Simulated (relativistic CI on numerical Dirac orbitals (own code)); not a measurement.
**What each ingredient does to the levels of Mc53+**

Base calculation: Dirac-Coulomb-Breit CI, orbitals from a KLI potential per configuration, model QED (radiative potential, 1s self-energy scaled to tabulated hydrogen-like ionisation energies up to Z = 110 and extrapolated), unscaled Slater integrals.

Configuration list (outside the closed core [Kr]): 4d10.4f14.5s2, 4d10.4f14.5s.5p, 4d10.4f14.5s.5d, 4d10.4f14.5s.5f, 4d10.4f14.5s.5g, 4d10.4f13.5s2.5p, 4d10.4f14.5p.5d, 4d10.4f14.5s.6s, 4d10.4f13.5s2.5d, 4d10.4f14.5p.5g, 4d10.4f14.5d.5f, 4d10.4f14.5s.6p, 4d10.4f13.5s2.5f, 4d9.4f14.5s2.5p, 4d10.4f14.5s.6d, 4d10.4f13.5s2.6s, 4d10.4f14.5p2, 4d10.4f13.5p3, 4d10.4f14.5d2, 4d10.4f13.5p.5d2, 4d10.4f14.5f2, 4d10.4f13.5p.5f2, 4d10.4f14.5p.5f, 4d10.4f13.5p2.5f, 4d10.4f14.5g2, 4d10.4f13.5p.5g2, 4d10.4f14.5d.5g, 4d10.4f13.5p.5d.5g. Double excitations out of closed p, d and f shells are left out; levels of such configurations are missing from the list, as are those of other unlisted configurations, and high levels can miss mixing partners. These lack a partner that the ground configuration has and come out too high: 4d10.4f13.5s2.5d, 4d9.4f14.5s2.5p, 4d10.4f13.5s2.6s, 4d10.4f13.5s2.5f.

The lowest level and the first level of each name with at least 55 % of one term (blank where a level has no safe partner in the second run):

| Level | Base (eV) | Shift (eV) |
| --- | --- | --- |
| 4d10.4f14.5s2 1S_0 | 0.000 | 0.000 |
| 4d10.4f14.5s.5p 3P°_0 | 107.793 | -2.176 |
| 4d10.4f14.5s.5p 3P°_1 | 116.296 | -2.125 |
| 4d10.4f14.5p2 3P_0 | 241.732 | -4.292 |
| 4d10.4f14.5s.5p 3P°_2 | 442.578 | +1.187 |
| 4d10.4f14.5s.5p 1P°_1 | 456.665 | +1.229 |
| 4d10.4f13.5s2.5p 3D_3 | 522.656 | -4.971 |
| 4d10.4f13.5s2.5p 3G_3 | 566.016 | -3.748 |
| 4d10.4f14.5p2 3P_1 | 567.949 | -0.936 |
| 4d10.4f14.5p2 1D_2 | 569.783 | -0.886 |
| 4d10.4f14.5s.5d 3D_1 | 628.115 | +1.737 |
| 4d10.4f14.5s.5d 3D_2 | 632.153 | +1.772 |
| 4d10.4f14.5s.5d 3D_3 | 683.251 | +2.494 |
| 4d10.4f14.5s.5d 1D_2 | 689.962 | +2.439 |

At this charge energies of transitions that change n are usually good to better than 1 %, and those within a shell (Δn = 0) to a few per cent.

One thing was changed in a second run, which moved the levels as shown. Which?
A. QED terms removed
B. configuration mixing switched off
C. non-relativistic limit
D. Breit term removed

D. Breit term removed. The Breit term mainly narrows fine-structure intervals, so removing it widens them.

LS names give the leading component of a level, which can be under half, so a name can repeat, a term be missing and a line seem to break the LS rules.

Of two timed runs behind this, the shorter needed 7.7 s of wall time and the longer 12 s, on one thread of Arm Neoverse N1. The hosts were shared with other jobs.
